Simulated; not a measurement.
Results of a calculation; reference values are marked as such.
All-electron atom: the neptunium ion Np12+ in [Hg] 6p1 (the NIST ground configuration). Code: a radial shooting solver on a logarithmic mesh with Libxc functionals. Model: Dirac Kohn-Sham, BLYP, spin-unpolarised, spherical densities, finite nucleus; open shells fill j = l - 1/2 first; Fermi nuclear charge, rms radius 5.7436 fm.

Radial electron density D(r) = 4 pi r^2 rho(r):

r (bohr),D(r) (e/bohr)
0.001277,33.18
0.00169,46.46
0.002254,63.93
0.003006,84.91
0.004009,107.7
0.005348,128.5
0.007132,142.3
0.009513,144.5
0.01269,136.0
0.01679,127.4
0.02239,133.9
0.02986,159.7
0.03983,180.2
0.05312,167.5
0.07085,146.3
0.0945,162.6
0.126,172.3
0.1668,127.7
0.2224,110.9
0.2967,126.4
0.3957,84.89
0.5278,45.67
0.7039,36.77
0.9388,21.81
1.252,8.613
1.657,2.387
2.21,0.2690
2.947,0.007560

D(r) has 4 maxima, at r = 0.00864, 0.0415, 0.115, 0.287 bohr, and minima at 0.0178, 0.0732, 0.205 bohr, inside which lie 2.07, 10.91, 30.17 electrons.

The run behind this took 0.19 s of wall time on one thread (processor not recorded).
